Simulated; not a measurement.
Species: Ni4+. Configuration: [Ar] 3d5 4p1 (not the ground configuration). Method: Dirac Kohn-Sham, PBEsol, spin-unpolarised, spherical densities, finite nucleus; open shells fill j = l - 1/2 first; Fermi nuclear charge, rms radius 3.7757 fm; computed with a radial shooting solver on a logarithmic mesh with Libxc functionals.

Normalised radial functions P(r) = r R(r) (large component), r in bohr:

```
   r/bohr * 3s1/2, o 3p3/2 (the largest magnitude, 1.32, reaches the edge; | marks zero, & curves that meet)
 0.001787                             o*
 0.002645                             o *
 0.003914                             o  *
 0.005793                             o   *
 0.008573                             o    *
  0.01269                             |o    *
  0.01893                             |o      *
  0.02801                             |  o    *
  0.04146                             |    o *
  0.06135                             | *     o
   0.0908                        *    |           o
   0.1344                *            |             o
   0.1989                *            |        o
   0.2943                          o *|
   0.4356          o                  |                 *
   0.6446   o                         |                          *
   0.9616          o                  |                 *
    1.423                      o      |     *
    2.106                            o|*
    3.117                             &
    4.613                             &
    6.827                             &
```

3s1/2: eigenvalue -183.53 eV, 2 radial nodes at r = 0.0703, 0.300 bohr, <r> = 0.722 bohr, 90 % of the charge inside 1.07 bohr. 3p3/2: eigenvalue -142.49 eV, 1 radial node at r = 0.272 bohr, <r> = 0.749 bohr, 90 % of the charge inside 1.14 bohr.

Time and hardware: the calculation behind this needed 0.07 s of wall time on one thread (processor not recorded).
